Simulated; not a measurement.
C2H4AlClGe, SMILES `Cl[C]1=[CH][GeH2][AlH]1`. Charge 0, multiplicity 1.

```xyz
9

Cl   -2.788    0.620    0.927
C    -1.179    0.378    0.320
C    -0.445   -0.703    0.646
Ge    1.317   -0.589   -0.254
Al    0.005    1.383   -0.860
H    -0.810   -1.490    1.306
H     2.474   -0.567    0.763
H     1.550   -1.784   -1.199
H    -0.124    2.751   -1.648
```

(1) What are the harmonic wavenumbers in cm⁻¹ at PBE0-D4/def2-TZVP (finite differences of forces, unscaled)? (Best estimate.)

(2) Is this a minimum?

(3) Give the ideal-gas thermochemistry at 298.15 K and 1 bar (rigid rotor, harmonic oscillator; point group Cs, symmetry number 1).

(4) And at 400, 500, 600, 800 and 1000 K?

(5) Rotational constants (cm⁻¹)?

Answers

(1) Computed: 108, 218, 254, 271, 335, 390, 473, 474, 548, 602, 640, 687, 876, 886, 901, 1177, 1523, 1933, 2123, 2124, 3134.

(2) Yes, all 21 modes are real.

(3) Zero-point energy 117.7 kJ/mol; H(298) − E = 138.6 kJ/mol; entropy 353.3 J/(mol·K), of which translation 172.4, rotation 120.4, vibration 60.5; G(298) − E = 33.2 kJ/mol.

(4) 
```json
{"T (K)": "400", "H − E (kJ/mol)": "151.0", "S (J/mol/K)": "388.9", "G − E (kJ/mol)": "-4.6"}
{"T (K)": "500", "H − E (kJ/mol)": "164.7", "S (J/mol/K)": "419.5", "G − E (kJ/mol)": "-45.0"}
{"T (K)": "600", "H − E (kJ/mol)": "179.5", "S (J/mol/K)": "446.5", "G − E (kJ/mol)": "-88.4"}
{"T (K)": "800", "H − E (kJ/mol)": "211.8", "S (J/mol/K)": "492.9", "G − E (kJ/mol)": "-182.5"}
{"T (K)": "1000", "H − E (kJ/mol)": "246.5", "S (J/mol/K)": "531.6", "G − E (kJ/mol)": "-285.0"}
```

(5) 0.1581, 0.03355, 0.02796.

Wall-clock times of runs on this molecule (9 atoms): PBE0-D4/def2-TZVP relaxation, 35 s; PBE0-D4/def2-TZVP vibrational analysis, 2.6 min. They ran on 4 threads of Arm Neoverse V2. The hosts were shared, and the program was a development build.
